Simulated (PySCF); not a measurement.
**2-methoxyethyl acetate (SMILES COCCOC(C)=O)**

Geometry (Å), atoms numbered from 1 in this order:
```xyz
18

C    -3.166    0.043   -0.789
O    -2.336   -0.124    0.320
C    -1.023   -0.494    0.018
C    -0.158    0.717   -0.308
O     1.141    0.315   -0.721
C     2.040    0.072    0.248
C     3.379   -0.277   -0.331
O     1.790    0.161    1.421
H    -2.823    0.844   -1.473
H    -3.256   -0.890   -1.380
H    -4.164    0.318   -0.420
H    -0.609   -0.996    0.906
H    -0.985   -1.210   -0.827
H    -0.573    1.282   -1.154
H    -0.093    1.373    0.572
H     3.953   -0.858    0.400
H     3.272   -0.826   -1.276
H     3.926    0.655   -0.542
```

Level of theory: PySCF 2.14.0, TDDFT CAM-B3LYP/aug-cc-pVDZ excited states, vertical, gas phase. Geometry: PBE0-D3(BJ)/def2-SVP.

(1) Give the one- and two-photon strengths of the lowest singlets.

Results:

(1) δ for parallel linear polarisation; σ at the peak of a Lorentzian of half width 0.1 eV, single beam; Ω is circular over linear.
```csv
state,E (eV),f,photon λ (nm),δ (au),σ (GM),Ω,main
S1,5.94,0.001,418,0.33,0.00,1.01,"HOMO−1→LUMO+7 0.47, HOMO−1→LUMO+4 0.26"
S2,6.75,0.012,367,71.5,1.19,0.85,"HOMO→LUMO 0.51, HOMO→LUMO+1 0.34"
S3,7.21,0.004,344,6.31,0.12,1.36,"HOMO→LUMO+3 0.27, HOMO→LUMO+2 0.21"
S4,7.34,0.022,338,54.4,1.07,0.10,"HOMO−1→LUMO 0.45, HOMO−1→LUMO+1 0.15"
S5,7.39,0.028,336,23.5,0.47,0.72,"HOMO→LUMO+2 0.43, HOMO→LUMO+3 0.13"
S6,7.52,0.021,330,17,0.35,1.50,"HOMO→LUMO+4 0.26, HOMO→LUMO+1 0.24"
```

Among these, the strongest one-photon state is S5, the strongest two-photon state S2, with a dipole change of 5.5 D (relaxed, norm of the difference vector).

The PySCF run behind this (18 atoms in its input) needed 2.6 min of wall time on one thread of Arm Neoverse N1. The host was shared with other jobs.
